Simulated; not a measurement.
An input meant for SnBr₂ (charge 0, singlet).

```yaml
crystal:
  periodic: [false, false, false]
  atoms:
    - {symbol: Sn, position_ang: [-0.226250, -0.001765, 1.417758]}
    - {symbol: Br, position_ang: [0.896124, 1.267625, -0.582402]}
    - {symbol: Br, position_ang: [-0.669864, -1.265860, -0.835356]}
basis:
  gaussian: {orbitals: def2-TZVP, fitting: {mean_field: cc-pVTZ-jkfit}}
hamiltonian: {xc: {name: r2SCAN0}, dispersion: d3bjatm}
scf: {omitted_lower_state_checks: [starts]}
output: {forces: true}
```

```sh
$ dft run in.yaml --threads 4 --pin off --events-out ev --progress --plain --max-ram 3916MiB
```

Shortened log:

```
Functional definition: r2SCAN0
Error: [file] the basis set cc-pVTZ-JKFIT has no functions for Sn
```

Hardware: 4 threads of Arm Neoverse V2 on a shared host. Wall time 0.25 s.

In the def2 sets Sn takes a core potential; there is no spin–orbit coupling.
